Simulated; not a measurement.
All-electron atom: No LXXXIX in [Ne] 3s2 3p2 (the NIST ground configuration). All-electron calculation, Dirac Kohn-Sham, BLYP, spin-unpolarised, spherical densities, finite nucleus; open shells fill j = l - 1/2 first; Fermi nuclear charge, rms radius 5.9 fm (estimated from 0.836 A^(1/3) + 0.57 fm). Program: a radial shooting solver on a logarithmic mesh with Libxc functionals.

Unscreened Slater integrals over Kohn-Sham orbitals (eV). Large and small components are both included. Empty in this configuration: 3p3/2.

F0(3p1/2,3p1/2): 226.14
F0(3p1/2,3s1/2): 215.91
G1(3p1/2,3s1/2): 128.31
F0(3p1/2,2p3/2): 290.37
G2(3p1/2,2p3/2): 33.706
F0(3p1/2,2p1/2): 310.27
G0(3p1/2,2p1/2): 41.104
F0(3p1/2,3p3/2): 207.71
G2(3p1/2,3p3/2): 91.257
F0(3s1/2,3s1/2): 208.04
F0(3s1/2,2p3/2): 268.96
G1(3s1/2,2p3/2): 28.807
F0(3s1/2,2p1/2): 283.90
G1(3s1/2,2p1/2): 29.125
F0(3s1/2,3p3/2): 200.44
G1(3s1/2,3p3/2): 126.59
F0(2p3/2,2p3/2): 505.78
F2(2p3/2,2p3/2): 239.70
F0(2p3/2,2p1/2): 566.78
G2(2p3/2,2p1/2): 220.89
F0(2p3/2,3p3/2): 257.37
F2(2p3/2,3p3/2): 69.747
G0(2p3/2,3p3/2): 28.672
G2(2p3/2,3p3/2): 31.282
F0(2p1/2,2p1/2): 667.59
F0(2p1/2,3p3/2): 271.16
G2(2p1/2,3p3/2): 30.270
F0(3p3/2,3p3/2): 194.31
F2(3p3/2,3p3/2): 95.157

Timing: the calculation behind this took 0.05 s on one thread (processor not recorded).
